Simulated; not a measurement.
The structure below was handed to an optimiser as a first guess. C2H8OSi2 (intended: SMILES [SiH3][SiH]1COC1), bond Si1-H8 stretched by 0.5 A.

```xyz
13

Si     2.0093     0.2135    -0.2072
Si    -0.1086    -0.2946    -0.7013
C     -1.0446    -0.9293     0.7589
O     -1.8276     0.2216     0.9673
C     -1.3025     0.9783    -0.0970
H      2.5280     1.1655    -1.2003
H      2.0607     0.8208     1.1309
H      3.0989    -1.4279    -0.2293
H     -0.4644    -0.9183    -1.9842
H     -1.6828    -1.8002     0.4996
H     -0.3850    -1.1226     1.6312
H     -2.0890     1.2033    -0.8480
H     -0.7925     1.8901     0.2795
```
Charge 0, spin multiplicity 1.

Level of theory: PBE0/def2-TZVP, restricted.

After 18 energy evaluations the energy has fallen by 36.4 kcal/mol and the intended bonds are there. Against the start: Newly counted as bonds: Si1–H8 (1.97 → 1.49 Å). The end point (Cs): minimum.

Final geometry:
Bonds (Å): Si1–Si2 2.343, Si1–H6 1.489, Si1–H7 1.488, Si1–H8 1.489, Si2–C3 1.902, Si2–C5 1.902, Si2–H9 1.493, C3–O4 1.440, C3–H10 1.097, C3–H11 1.093, O4–C5 1.440, C5–H12 1.097, C5–H13 1.093; angles (°): Si2–Si1–H6 110.4, Si2–Si1–H7 110.0, Si2–Si1–H8 110.4, H6–Si1–H7 108.7, H6–Si1–H8 108.5, H7–Si1–H8 108.7, Si1–Si2–C3 117.3, Si1–Si2–C5 117.3, Si1–Si2–H9 109.8, C3–Si2–C5 73.2, C3–Si2–H9 117.7, C5–Si2–H9 117.7, Si2–C3–O4 90.3, Si2–C3–H10 115.2, Si2–C3–H11 119.7, O4–C3–H10 111.3, O4–C3–H11 110.5, H10–C3–H11 108.6, C3–O4–C5 104.0, Si2–C5–O4 90.3, Si2–C5–H12 115.2, Si2–C5–H13 119.6, O4–C5–H12 111.3, O4–C5–H13 110.5, H12–C5–H13 108.6.

Another start of this set ends 36.7 kcal/mol lower at this level ([SiH3][C@H]1CO[SiH2]1; C1). Bonds are judged by distance (1.2 times the sum of covalent radii, 1.32 for bridging hydrogen, 1.5 where pieces are held stiffly; atoms across a flat four-ring of two O, N, S or halogen bridges, and doubly bridged s-block atoms, are not joined).
